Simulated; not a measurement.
Calculated with an electronic-structure code (gas phase, PBE0-D4/def2-TZVP geometries, no zero-point term in ΔE). CCSD(T)/CBS is the MP2 limit (def2-TZVPP, def2-QZVPP) plus CCSD(T) − MP2 in def2-TZVPP, frozen cores. This one scheme is used for every species. Functionals use def2-TZVPP. For Ge outer-core shells are correlated without core-valence functions, which leaves a few kJ/mol of doubt a bond. Scalar relativity is left out up to krypton. Each species was taken in one conformer, which may not be the lowest.

`[BH2][GeH]([CH3])[NH2]` + H₂O → `[BH2][GeH]([CH3])[OH]` + NH₃  (formal hydrolysis of a Ge–N bond)

`[BH2][GeH]([CH3])[NH2]`:

Cartesian coordinates in Å:
```
B -1.877 -0.753 -0.005
Ge 0.066 -0.277 0.474
C 0.425 1.608 0.019
N 1.210 -1.461 -0.373
H -2.141 -1.476 -0.919
H -2.786 -0.276 0.608
H 0.356 -0.447 1.983
H 0.265 1.787 -1.045
H 1.463 1.849 0.259
H -0.227 2.274 0.588
H 1.051 -1.545 -1.367
H 2.194 -1.284 -0.221
```

H₂O:

```xyz
3

O    -0.350    0.129    0.112
H    -0.139   -0.723   -0.276
H     0.489    0.593    0.164
```

`[BH2][GeH]([CH3])[OH]`:

Cartesian coordinates in Å:
```
B -1.065 0.110 -1.709
Ge 0.255 0.449 -0.172
C -0.199 -0.504 1.479
O 1.870 -0.103 -0.728
H -0.713 -0.367 -2.744
H -2.218 0.393 -1.572
H 0.353 1.964 0.158
H -0.219 -1.580 1.301
H -1.177 -0.187 1.845
H 0.546 -0.291 2.248
H 2.567 0.116 -0.106
```

NH₃:

```xyz
4

N    -0.232   -0.161    0.002
H    -0.006    0.186    0.927
H     0.577   -0.672   -0.330
H    -0.340    0.647   -0.599
```

Q: Is it downhill or uphill in electronic energy at CCSD(T)/CBS, and by how much? (Estimate.)

A: Computed: Downhill: ΔE = -25.9 kJ/mol.

Q: What do these levels give: PBE-D4, ωB97X-V, B2PLYP, HF/def2-TZVPP, MP2/def2-TZVPP, CCSD(T)/def2-TZVPP? (Estimate.)

A: the program gave: PBE-D4 -28.6, ωB97X-V -31.1, B2PLYP -32.1, HF/def2-TZVPP -35.6, MP2/def2-TZVPP -26.3, CCSD(T)/def2-TZVPP -27.4 kJ/mol.

Largest T1 diagnostic among the species: 0.011.

In def2-TZVPP, CCSD(T) changes the Hartree–Fock value by +8.2 kJ/mol (the triples alone add +0.6 kJ/mol) and MP2 changes it by +9.3 kJ/mol.

Wall-clock times of runs on species here (3 to 12 atoms): PBE0-D4/def2-TZVPP single point (4 runs), 0.2 to 3.1 s each on 2 to 4 threads; PBE-D4/def2-TZVPP single point (4 runs), 0.25 to 2.7 s each on 2 to 4 threads; CCSD(T)/def2-QZVPP single point (2 runs), 1.4 to 10 s each on 2 threads; PBE0-D4/def2-TZVP vibrational analysis (3 runs), 0.8 s to 2.5 min each on 2 to 4 threads; MP2/def2-QZVPP single point (2 runs), 17 to 26 s each on 4 threads; CCSD(T)/def2-TZVPP single point (4 runs), 0.3 s to 3.3 min each on 2 to 4 threads. They ran on various AMD EPYC and Arm Neoverse processors (where recorded). Some hosts were shared, so the times are rough. The program was a development build.
